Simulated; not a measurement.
Reactions of `[O]=[V]([OH])([F])[F]`.

Calculated with an electronic-structure code (gas phase, PBE0-D4/def2-TZVP geometries, no zero-point term in ΔE). CCSD(T)/CBS is the MP2 limit (def2-TZVPP, def2-QZVPP) plus CCSD(T) − MP2 in def2-TZVPP, frozen cores. This one scheme is used for every species. DFT in def2-TZVPP. For Br, Ge, V outer-core shells are correlated without core-valence functions, which leaves a few kJ/mol of doubt a bond. Scalar relativity is left out up to krypton. One conformer a species, not always the lowest.

```tsv
reaction	CCSD(T)/CBS(def2) (kJ/mol)
`[O]=[V]([OH])([F])[F]` + CH₄ → `[CH3][V](=[O])([OH])[F]` + H–F	144
`[O]=[V]([OH])([F])[F]` + `[CH3][Ge]([SH])([Cl])[Cl]` → `[CH3][V](=[O])([OH])[F]` + `[F][Ge]([SH])([Cl])[Cl]`	93
`[O]=[V]([OH])([F])[F]` + `FC(F)(Cl)Br` → `[O]=[V]([F])([F])[F]` + `OC(F)(Cl)Br`	-23
`[O]=[V]([OH])([F])[F]` + HCl → `[O]=[V]([F])([F])[Cl]` + H₂O	?
`[O]=[V]([OH])([F])[F]` + H–F → `[O]=[V]([F])([F])[F]` + H₂O	?
`[O]=[V]([OH])([F])[F]` + H₂O → `[O]=[V]([OH])([OH])[F]` + H–F	18
`[O]=[V]([OH])([F])[F]` + `F[SiH](Cl)S[SiH2]Cl` → `[O]=[V]([F])([F])[Cl]` + `O[SiH](F)S[SiH2]Cl`	-23
`[O]=[V]([OH])([F])[F]` + `BOCO` → `[O]=[V]([OH])([OH])[F]` + `BOCF`	22
```

**Question.** Fill in the missing values. (Estimate.)

**Answer.** Computed: `[O]=[V]([OH])([F])[F]` + HCl → `[O]=[V]([F])([F])[Cl]` + H₂O: -8.7 kJ/mol; `[O]=[V]([OH])([F])[F]` + H–F → `[O]=[V]([F])([F])[F]` + H₂O: -8.5 kJ/mol.

Largest T1 diagnostic: 0.032, for `[O]=[V]([OH])([OH])[F]`, so its coupled-cluster energy is less sure.

Wall-clock times of runs on species here (2 to 9 atoms): CCSD(T)/def2-QZVPP single point (4 runs), 0.75 to 4.8 s each on 2 threads; PBE0-D4/def2-TZVP vibrational analysis (15 runs), 0.8 s to 3.3 min each on 2 to 4 threads. They ran on various Arm Neoverse and Intel Xeon processors (where recorded). Some hosts were shared, and the program was a development build.
